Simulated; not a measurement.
Species: Rb4+. Configuration: [Ar] 3d10 4s2 4p3. Method: scalar-relativistic Kohn-Sham, PBEsol, spin-polarised, spherical densities, finite nucleus; open shells are filled with parallel spins first (spin-orbit coupling, left out, can overturn this in heavy ions); Fermi nuclear charge, rms radius 4.2036 fm; computed with a radial shooting solver on a logarithmic mesh with Libxc functionals.

Normalised radial functions P(r) = r R(r), r in bohr:

```
   r/bohr * 3p down, o 3d up (the largest magnitude, 1.41, reaches the edge; | marks zero, & curves that meet)
 0.005016                             &
 0.007423                             o*
   0.0109                             o*
  0.01613                             o *
  0.02387                             o   *
  0.03533                             |o     *
  0.05228                             |o          *
  0.07676                             |  o           *
   0.1136                             |      o       *
   0.1681                             |     *       o
   0.2488                 *           |                     o
   0.3682  *                          |                         o
   0.5406  *                          |                       o
      0.8              *              |              o
    1.184                         *   |     o
    1.752                             *o
    2.593                             &
    3.807                             &
```

3p down: eigenvalue -276.55 eV, 1 radial node at r = 0.194 bohr, <r> = 0.518 bohr, 90 % of the charge inside 0.787 bohr. 3d up: eigenvalue -156.34 eV, 0 radial nodes, <r> = 0.524 bohr, 90 % of the charge inside 0.853 bohr.

The calculation behind this took 0.14 s of wall time on one thread of Arm Neoverse V2. The host was shared with other jobs.
